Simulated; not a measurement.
`F[SiH]([SiH3])O[SiH3]` + `[OH][GaH2]` → `[SiH3][O][GaH2]` + `F[SiH2]O[SiH3]` at 400 K and 1 bar (cleavage of the Si–Si bond).

Gas-phase electronic energies from the program, PBE0-D4/def2-TZVP geometries. CBS: MP2 limit from def2 TZ/QZ plus the TZ coupled-cluster correction, frozen cores. For Ga outer-core shells are correlated without core-valence functions, which leaves a few kJ/mol of doubt a bond. Scalar relativity is left out up to krypton. One conformer a species, not always the lowest.

| species | CCSD(T)/CBS energy (Eh) | H − E (kJ/mol) | S (J/(mol·K)) |
| --- | --- | --- | --- |
| `F[SiH]([SiH3])O[SiH3]` | -1046.55730 | 217.5 | 455.1 |
| `[OH][GaH2]` | -2000.92981 | 89.0 | 281.3 |
| `[SiH3][O][GaH2]` | -2291.24790 | 140.3 | 359.9 |
| `F[SiH2]O[SiH3]` | -756.28164 | 162.5 | 380.9 |

H − E and S are ideal-gas, rigid-rotor, harmonic terms from PBE0-D4/def2-TZVP, for one conformer and one mirror image of each species. 1 Eh = 2625.50 kJ/mol, R = 8.31446 J/(mol·K).

Task: By hand: ΔE, ΔH, ΔS and ΔG.

Result: ΔE = (-2291.24790) + (-756.28164) − (-1046.55730) − (-2000.92981) = -0.04243 Eh = -111.4 kJ/mol. Δ(H − E) = 140.3 + 162.5 − 217.5 − 89.0 = -3.7, so ΔH = -115.1 kJ/mol. ΔS = 359.9 + 380.9 − 455.1 − 281.3 = 4.4 J/(mol·K). ΔG = -115.1 − 400 × (4.4)/1000 = -116.9 kJ/mol.

Task: By hand: the equilibrium constant, and the temperature at which ΔG would vanish if ΔH and ΔS stayed fixed.

Result: log₁₀ K = −ΔG/(RT ln 10) = 15.3. ΔH and −TΔS have one sign here, so there is no such temperature.

The number of gas molecules stays the same, so ΔS is small and ΔH decides. A doubt of 5 kJ/mol in ΔE shifts log₁₀ K by 0.7 here. Other conformers and mirror images would add mixing entropy, several J/(mol·K) or more a flexible species. Modes under 60 cm⁻¹, often nearly free rotors, make the harmonic entropy too high. These are equilibria of isolated gas molecules and say nothing of rates. Largest T1 diagnostic: 0.015 (customary marks: 0.02 for closed shells, 0.045 for open ones).

ΔS is within the doubt of such terms, so its sign, and with it that verdict, could turn.

Wall-clock times of runs on species here (5 to 12 atoms): PBE0-D4/def2-TZVP relaxation (4 runs), 13 to 78 s each; PBE0-D4/def2-TZVP vibrational analysis (4 runs), 48 s to 3.5 min each. They ran on 2 to 4 threads of Arm Neoverse V1 or Arm Neoverse V2 (where recorded). Some hosts were shared, so the times are rough. The program was a development build.
